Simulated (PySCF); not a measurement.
From one molecule to another.

First species: C3H9NSi.
InChI=1S/C3H9NSi/c1-3-4-5-2/h3H,5H2,1-2H3/b4-3-

Second species: C2H6OP2.
Numbering: `[O:1]=[P:2]1([PH2:3])[CH2:4][CH2:5]1` (hydrogens: H6, H7 on P3; H8, H9 on C4; H10, H11 on C5)

Cartesian coordinates in Å at the GFN2-xTB level; atoms count from 1:
```xyz
11
C2H6OP2 angstrom
O      0.8201   -1.5659   -1.1006
P      0.3836   -0.3940   -0.3208
P      1.8616    1.1082    0.2113
C     -0.9853   -0.4685    0.8646
C     -1.2874    0.2937   -0.4555
H      2.7314    0.0967    0.6235
H      2.3567    1.0705   -1.0935
H     -0.9716    0.1302    1.7625
H     -1.4800   -1.4225    0.9834
H     -1.9621   -0.2001   -1.1410
H     -1.4615    1.3544   -0.3597
```

Levels: wB97X-D/def2-SVPD for dipole moment, HOMO energy, LUMO energy, HOMO–LUMO gap, static isotropic polarisability and electronic spatial extent ⟨r²⟩ about the centre of nuclear charge; TDDFT wB97X-D/def2-SVPD for lowest singlet excitation; TDA wB97X-D/def2-SVPD for lowest triplet excitation (Tamm–Dancoff); GFN2-xTB for rotational constant A and rotational constant C. Geometries: GFN2-xTB. Each structure is a single optimised conformer of the isolated species, non-relativistic unless stated. Electronic properties by PySCF.

Dipoles, sizes and rotational constants follow the conformer. The torsions of the flexible species, by atom-mapped SMILES:
- `[CH3:1]/[CH:2]=[N:3]\[SiH2:4][CH3:5]`: C2–N3–Si4–C5 115°
- `[O:1]=[P:2]1([PH2:3])[CH2:4][CH2:5]1`: H–P3–P2–O1 -47°, H–P3–P2–O1 45°

```
                                                         property   column X   column Y
                                                    dipole moment     1.92 D     3.45 D
                                                      HOMO energy   -8.59 eV   -9.09 eV
                                                      LUMO energy    1.38 eV    1.26 eV
                                                    HOMO–LUMO gap    9.97 eV   10.35 eV
                                        lowest singlet excitation    4.27 eV    5.82 eV
                         lowest triplet excitation (Tamm–Dancoff)    3.76 eV    5.30 eV
                                  static isotropic polarisability    72.5 au    75.5 au
electronic spatial extent ⟨r²⟩ about the centre of nuclear charge  720 bohr²  661 bohr²
                                            rotational constant A  8.534 GHz  4.784 GHz
                                            rotational constant C  1.946 GHz  1.965 GHz
```

(1) Which column belongs to which species?

(2) How does each property change from the first species to the second?

## Answers

(1) Column X is the first species and column Y the second. The first has 14 atoms and 48 electrons, the second 11 and 56.

(2) dipole moment +1.53 D; HOMO energy -0.50 eV; LUMO energy -0.12 eV; HOMO–LUMO gap +0.38 eV; lowest singlet excitation +1.55 eV; lowest triplet excitation (Tamm–Dancoff) +1.54 eV; static isotropic polarisability +3.0 au; electronic spatial extent ⟨r²⟩ about the centre of nuclear charge -59 bohr²; rotational constant A -3.750 GHz; rotational constant C +0.019 GHz.

On the first: The vertical singlet–triplet gap S1 − T1 is 0.51 eV (TDDFT singlet less Tamm–Dancoff triplet; S1: HOMO→LUMO, weight 0.95; T1: HOMO→LUMO, weight 0.93). A dipole of 1.92 D is allowed in C1, and pure rotational transitions are dipole-allowed.

On the second: The principal polarisabilities are 62.6, 71.4 and 92.5 au; their mean is the isotropic value. No computed singlet falls in the visible range (750 to 380 nm, 1.65 to 3.26 eV); S1 lies 2.56 eV above its blue end.

Cost: of two timed runs behind this (TDDFT wB97X-D/def2-SVPD; inputs of 11 to 14 atoms), the shorter needed 53 s of wall time and the longer 60 s, on one thread of Intel Xeon at 2.5 GHz (where recorded). Some hosts were shared with other jobs.
